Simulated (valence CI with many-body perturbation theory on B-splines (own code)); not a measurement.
Results of a calculation; reference values are marked as such.
# Sensitivity of CI+MBPT for Rf82+

Method: configuration interaction combined with many-body perturbation theory (CI+MBPT): four valence electrons over a frozen Dirac-Fock core [Ar], a basis of 6 s, 6 p, 5 d, 5 f, 1 g functions for each j, with the one-electron correlation potential Σ1 (screened to all orders), the two-electron term Σ2, the three-electron term Σ3, Breit, model QED; selected single and double excitations, second order for the rest, scaled by the run's own slope (own B-spline code, finite nucleus).

No measured spectrum was set against this ion. As an estimate, large intervals hold to a few tenths of a per cent, small ones and those within an open d or f shell to about a per cent. The list stops below the first excitations out of the core. Only levels of the ground parity were solved; by the run's estimate the other parity begins above the list, which can be wrong where configurations are misplaced.

The reference run has the lowest level (3d3/2^4) J=0 and an ionisation energy of 11755.1 eV. Its largest variational space holds 4994 state functions.

Levels are named by their leading jj configuration (3d3/2^4 stands for four electrons in 3d with j = 3/2), which in mixed levels can hold well under half, so a name can repeat and another be missing.

Changed runs:
A. averaging of valence orbitals over low configurations on → off
B. hole-hole ladder in Σ2 on → off
C. selection threshold (hartree) 2e-08 → 2e-07; screening of Σ1 on → off
D. start configuration 3d4 → 4d4 (bad on purpose)

Excitation energies of the reference run in cm⁻¹, and shifts in cm⁻¹:

```
                 Level  Reference       A      B       C
   (3d3/2^3 3d5/2) J=1    2782230     +77  -4998    +456
   (3d3/2^3 3d5/2) J=4    2903660     +51  -6941    +456
   (3d3/2^3 3d5/2) J=2    2979620     +20  -3561    +490
   (3d3/2^3 3d5/2) J=3    3013710     +18  -4856    +509
Ionisation energy (eV)    11755.1  +0.025   -1.0  +0.025
```

Run D: It gave no result: the start configuration must fill the lowest shells above the core. The program said: "4d is not the lowest shell of its kind above the core".

Time and hardware: 4 of the runs behind this took 10 to 14 s of wall time each, on one thread of Intel Xeon 6975P-C (Granite Rapids). The hosts were shared with other jobs.
